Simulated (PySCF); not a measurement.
BCl₂FH₃N, neutral, multiplicity 1. Atoms are numbered in the order given.

```xyz
8

B      0.2192    -0.2338     0.0000
F      1.4189    -0.8828     0.0000
Cl    -0.1161     0.7095    -1.5492
Cl    -0.1161     0.7095     1.5492
N     -0.9176    -1.4248     0.0000
H     -1.8565    -1.0148     0.0000
H     -0.8195    -2.0110    -0.8365
H     -0.8195    -2.0110     0.8365
```

Coordinates come from a TPSSh-D3(BJ)/def2-SVP optimisation.

Level of theory: PySCF with ωB97X/def2-TZVP.

The molecule is in vacuum.

The total energy is -1101.88940 hartree. The point group is Cs. The highest occupied level is -10.60 eV and the lowest empty level comes out as 1.79 eV. The orbital gap comes out as 12.40 eV and the dipole moment is 6.38 D. The quadrupole, principal values (traceless, Buckingham form, about the centre of nuclear charge) is -7.87, -6.36, 14.22 D·Å. The mean static polarisability comes out as 47.7 bohr³ (7.06 Å³) and the polarisability, principal values is 41.2, 47.1, 54.7 bohr³.
